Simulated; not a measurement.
Valence configurations of the curium ion Cm+ (all share [Rn]). All-electron calculation, scalar-relativistic Kohn-Sham, PBE, spin-polarised, spherical densities, point nucleus; open shells are filled with parallel spins first (spin-orbit coupling, left out, can overturn this in heavy ions). Program: a radial shooting solver on a logarithmic mesh with Libxc functionals. Energies are relative to 5f7 7s2; eigenvalues in eV for spin up.

| valence | E (eV) | moment (Bohr magnetons) | e(5f) | e(6d) | e(7p) | e(7s) |
|---|---|---|---|---|---|---|
| 5f8 7s1 | -0.353 | 7 | -10.651 | - | - | -9.575 |
| 5f7 7s2 | 0.000 | 7 | -16.084 | - | - | -10.721 |
| 5f7 6d1 7s1 | 0.664 | 9 | -14.599 | -8.517 | - | -10.450 |
| 5f7 7s1 7p1 | 3.740 | 9 | -17.507 | - | -7.036 | -11.993 |
| 5f6.5 6d0.5 7s2 | 3.839 | 7 | -18.092 | -9.813 | - | -11.132 |
| 5f6.5 7s2 7p0.5 | 5.757 | 7 | -19.630 | - | -6.822 | -11.945 |
| 5f6 6d1 7s2 | 8.344 | 7 | -20.114 | -10.487 | - | -11.510 |
| 5f7 7p2 | 8.694 | 9 | -18.952 | - | -7.745 | - |
| 5f6 7s2 7p1 | 12.888 | 7 | -23.225 | - | -7.610 | -13.095 |
| 5f5 7s2 7p2 | 31.505 | 7 | -30.555 | - | -9.006 | -15.239 |

NIST lists [Rn] 5f7 7s2 as the ground configuration; this level of theory puts 5f8 7s1 lower, by 0.353 eV. The energies are those of spherical high-spin densities, not of single terms.

Cost: 10 timed runs behind this took 0.41 to 0.45 s of wall time each (median 0.43 s), on one thread (processor not recorded).
